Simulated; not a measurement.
Fe(C5H4OMe)2 (C12H14FeO2). The state is a singlet with charge 0. Geometry PBE-D4/def2-SVP.

```xyz
29

C    -0.828   -1.810    0.599
C    -1.342   -3.319   -1.129
C    -1.168   -0.790    1.556
C     0.061   -0.219    2.044
C     1.152   -0.864    1.360
C     0.607   -1.845    0.454
C     0.085    2.053   -0.316
C     1.615    3.230    1.026
C    -1.233    1.574   -0.643
C    -1.092    0.556   -1.652
C     0.314    0.386   -1.917
C     1.050    1.304   -1.084
Fe   -0.094    0.031    0.036
O    -1.771   -2.585    0.003
O     0.287    3.070    0.562
H    -0.925   -2.645   -1.913
H    -2.230   -3.841   -1.532
H    -0.570   -4.077   -0.865
H    -2.189   -0.527    1.856
H     0.145    0.576    2.796
H     2.220   -0.652    1.501
H     1.185   -2.496   -0.211
H     1.990    2.298    1.508
H     1.601    4.047    1.771
H     2.312    3.508    0.203
H    -2.164    1.947   -0.201
H    -1.914    0.002   -2.123
H     0.757   -0.319   -2.633
H     2.140    1.411   -1.053
```

Single mean-field runs in def2-TZVP are fitted with def2-universal-jkfit. The restricted singlet is unstable towards broken spin symmetry in Hartree–Fock (as tested in another run); at HF/STO-3G, PBE-D4/def2-SVP, r2SCAN-D4/def2-TZVP, PBE0-D4/def2-SVP and others this wasn't settled. Another isomer (singlet) lies 0.73 eV lower at PBE0-D4/def2-TZVP; other spin states weren't run for this one.

Task: Estimate the orbital energies around the gap (eV) with HF/STO-3G, PBE-D4/def2-SVP, r2SCAN-D4/def2-TZVP, PBE0-D4/def2-SVP, PBE0-D4/def2-TZVP.

Result: 
| orbital | HF/STO-3G | PBE-D4/def2-SVP | r2SCAN-D4/def2-TZVP | PBE0-D4/def2-SVP | PBE0-D4/def2-TZVP |
| --- | --- | --- | --- | --- | --- |
| HOMO−5 | -7.71 | -6.17 | -6.43 | -7.27 | -7.29 |
| HOMO−4 | -7.49 | -5.65 | -5.92 | -6.79 | -6.84 |
| HOMO−3 | -7.18 | -5.11 | -5.39 | -6.54 | -6.56 |
| HOMO−2 | -6.41 | -4.23 | -4.75 | -6.25 | -6.30 |
| HOMO−1 | -4.68 | -4.06 | -4.31 | -5.69 | -5.74 |
| HOMO | -4.36 | -3.96 | -4.23 | -5.66 | -5.71 |
| LUMO | 8.90 | -1.08 | -0.98 | 0.35 | 0.25 |
| LUMO+1 | 9.23 | -1.02 | -0.92 | 0.38 | 0.25 |
| LUMO+2 | 9.36 | 0.46 | 0.79 | 1.21 | 0.87 |
| LUMO+3 | 9.42 | 0.84 | 0.96 | 1.85 | 1.30 |
| LUMO+4 | 13.18 | 0.95 | 0.99 | 1.87 | 1.64 |
| LUMO+5 | 13.62 | 1.00 | 1.15 | 1.94 | 1.71 |

Timing: 5 timed runs behind this (inputs of 29 atoms) took 1.4 to 3.3 s of wall time each (median 2.1 s), on one NVIDIA H100 GPU, with 2 threads of AMD EPYC 7R13. For example: PBE0-D4/def2-SVP single point, 2 s; PBE-D4/def2-SVP single point, 2.1 s; PBE0-D4/def2-TZVP single point, 2.6 s; r2SCAN-D4/def2-TZVP single point, 3.3 s. Launch command: `dft run in.yaml --threads 2 --pin off --events-out ev --progress --plain --max-ram 32768MiB --backend cuda --devices 0, --max-vram 18GiB`. Each time covers all that its run computed. The hosts and some GPUs were shared with other jobs. The program was a development build.
